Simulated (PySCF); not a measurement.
Two species compared at the same levels of theory.

First species: C3H5F3O2Si.
Z-matrix (Å and degrees, GFN2-xTB geometry), rows numbered from 1:
```
O 
C   1  1.2040
C   2  1.4563  1  127.58
Si  3  1.9526  2  109.41  1    81.46
O   4  1.6083  3  111.66  2    77.73
C   2  1.5613  1  118.45  3   175.59
F   6  1.3284  2  112.94  1    14.20
F   6  1.3416  2  112.65  1   136.23
F   6  1.3550  2  110.43  1  -105.47
H   3  1.0861  2  109.42  1   -34.20
H   3  1.0859  2  112.53  1  -157.26
H   4  1.4529  3  105.83  2  -171.74
H   4  1.4571  3  106.38  2   -46.73
H   5  0.9553  4  126.73  3   -56.93
```

Second species: 2-chlorothiazole, C3H2ClNS.
SMILES: `c1(nccs1)Cl`

Levels: B3LYP/def2-SVPD for dipole moment, HOMO energy, LUMO energy, HOMO–LUMO gap, static isotropic polarisability and electronic spatial extent ⟨r²⟩ about the centre of nuclear charge; TDDFT B3LYP/def2-SVPD for lowest singlet excitation; TDA B3LYP/def2-SVPD for lowest triplet excitation (Tamm–Dancoff); GFN2-xTB for rotational constant A and rotational constant C. Geometries: GFN2-xTB. Each structure is a single optimised conformer of the isolated species, non-relativistic unless stated. Electronic properties by PySCF.

The conformers computed, where there is a choice (atom-mapped SMILES and torsion angles):
- `[O:1]=[C:2]([CH2:3][SiH2:4][OH:5])[C:6]([F:7])([F:8])[F:9]`: O1–C2–C3–Si4 81°, C2–C3–Si4–O5 78°, O1–C2–C6–F7 14°, H–O5–Si4–C3 -57°

```tsv
property	column X	column Y
dipole moment	2.10 D	2.28 D
HOMO energy	-8.14 eV	-7.08 eV
LUMO energy	-2.09 eV	-1.43 eV
HOMO–LUMO gap	6.05 eV	5.65 eV
lowest singlet excitation	4.30 eV	5.24 eV
lowest triplet excitation (Tamm–Dancoff)	3.72 eV	3.61 eV
static isotropic polarisability	70.9 au	72.1 au
electronic spatial extent ⟨r²⟩ about the centre of nuclear charge	1406 bohr²	756 bohr²
rotational constant A	2.179 GHz	5.452 GHz
rotational constant C	0.819 GHz	1.444 GHz
```

Question: Which column belongs to which species?

Answer: Column X is the first species and column Y the second. The first has 14 atoms and 80 electrons, the second 8 and 60.

Question: How does each property change from the first species to the second?

Answer: dipole moment +0.18 D; HOMO energy +1.06 eV; LUMO energy +0.66 eV; HOMO–LUMO gap -0.40 eV; lowest singlet excitation +0.94 eV; lowest triplet excitation (Tamm–Dancoff) -0.11 eV; static isotropic polarisability +1.2 au; electronic spatial extent ⟨r²⟩ about the centre of nuclear charge -650 bohr²; rotational constant A +3.273 GHz; rotational constant C +0.625 GHz.

On the first: S1 lies 1.75 eV below the HOMO–LUMO gap; its leading configuration is HOMO→LUMO, weight 0.96. The polarisability is 10.51 Å³ as a volume (1 au = 0.148185 Å³), or 0.89 au for each of the 80 electrons.

On the second: S1 lies 0.41 eV below the HOMO–LUMO gap; its leading configuration is HOMO→LUMO, weight 0.94. The principal polarisabilities are 46.6, 75.6 and 94.1 au; their mean is the isotropic value.

Cost: of two timed runs behind this (TDDFT B3LYP/def2-SVPD; inputs of 8 to 14 atoms), the shorter took 11 s of wall time and the longer 64 s, on one thread of Arm Neoverse V1 (where recorded). Some hosts were shared with other jobs.
